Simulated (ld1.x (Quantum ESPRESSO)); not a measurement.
# PBEsol TM dataset for Sn, scalar-relativistic all-electron reference.

tin (Sn), norm-conserving Troullier–Martins (Kleinman–Bylander form), made with ld1.x (Quantum ESPRESSO) 7.5 (PBEsol, scalar-relativistic). Core [Ar] 3d10, reference 4s2 4p6 4d10 5s1 5p3. Waves: 4s (bound): rc 0.95 bohr; 4p (bound): rc 1.45 bohr; 4d (bound): rc 0.95 bohr. Local part: the d channel. Core correction: a·sin(br)/r model core inside 1.00 bohr.

Occupied shells without a wave of their own: 5p, 5s. They enter only through the test configuration that unscreens the potential, and ld1.x also counts them in the model core charge.

Question: Estimate the cutoffs (Ry, on a coarse ladder) from which the occupation-weighted sum of valence levels, in a spherical-Bessel basis at the reference potential, stays within 10 and 1 mRy of its value at 400 Ry.

Answer: 180 Ry and 300 Ry.

Question: What does a ghost test show?

Answer: No extra level below or beside the all-electron valence levels (s, p, d, f tested).

Question: Which valence shell sets the plane-wave cutoff?

Answer: 4s: its level needs 300 Ry to come within 1 mRy, against 180 Ry for 5s.

Question: Tests: 4s2 4p6 4d10 5s2 5p2; 4s2 4p6 4d10 5s2 5p1; 4s2 4p6 4d10 5s2 5p0; 4s2 4p6 4d10 5s0 5p0; 4s2 4p5 4d10 5s2 5p2; 4s2 4p6 4d10 5s2 5p1.5; 4s2 4p6 4d9 5s2 5p2. Which has the largest error in its energy relative to the reference configuration, and how large is it?

Answer: 4s2 4p6 4d10 5s0 5p0, with -4166 meV (all-electron minus pseudo) on +85.92 eV.

ld1.x takes every shell without a wave as core, so the model core holds the 5p, 5s electrons as well and exchange and correlation see them twice. This cancels in the reference configuration, but the file is broken for other ones, and its errors say nothing about a proper core correction.

The run behind this took 3.2 s of wall time on one thread (processor not recorded).
